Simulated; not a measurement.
Harmonic frequencies (cm⁻¹) at PBE0-D4/def2-TZVP from the program: 224, 352, 382, 468, 529, 576, 645, 870, 912, 1000, 1091, 1156, 1343, 1416, 1963, 3029, 3066, 3153.

Task: Which molecule is it?
A. `C=[CH][AlH][F]`
B. `F[CH]1[CH2][AlH]1`
C. `F/C=[CH]/[AlH2]`
D. `BrB1C[SiH2]1`

Result: B.

Wall times of runs on species here: PBE0-D4/def2-TZVP vibrational analysis (4 runs), 58 s to 2.6 min each. They ran on 2 threads of various AMD EPYC and Arm Neoverse processors (where recorded). Some shared hosts; development build.
